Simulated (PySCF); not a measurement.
# Computed vibrations of [Tm(NC)2]+

[Tm(NC)2]+ (singlet in the valence; each metal's 4f electrons, 12 of them, lie in its core potential, out of spins and levels). PySCF 2.14.0, RKS PBE0, Tm lcecp-1-SVP with ECP58, N def2-SVP, C def2-SVP; non-relativistic Hamiltonian with scalar-relativistic core potentials where named; density fitting; no spin-orbit coupling. Central differences of gradients.

```xyz
5

Tm    0.0000    0.0000   -0.3441
N     1.7201    0.0000    0.8042
C     2.7061    0.0000    1.4839
N    -1.7201    0.0000    0.8042
C    -2.7061    0.0000    1.4839
```

Run from Python with OMP_NUM_THREADS=2. Where DIIS fails, smearing, a level shift and second-order steps follow.
It took 24 s on 2 threads of Arm Neoverse V2, on a shared host.

Task: What are the harmonic wavenumbers and infrared intensities?

Result: Modes are labelled in C2v; negative numbers are unstable modes, those under 60 cm⁻¹ near the noise; a finer grid moves soft modes by up to 10 cm⁻¹.
```tsv
cm⁻¹	km/mol	symmetry
61	6.3	a1
146	0.0	a2
150	10.1	b1
150	1.5	b2
202	6.4	a1
486	172.1	b2
490	36.4	a1
2060	1186.5	b2
2092	313.2	a1
```

Task: Is this a minimum?

Result: Yes. Ideal gas at 298.15 K and 1 bar: S = 361.1 J/(mol K), Cp = 83.9 J/(mol K), H − H(0 K) = 19.8 kJ/mol (rigid rotor, harmonic modes, spin degeneracy alone, that of the 4f electrons in the core included).

An lcecp potential fixes the number of 4f electrons, so in runs with it no electron can move into or out of that shell.
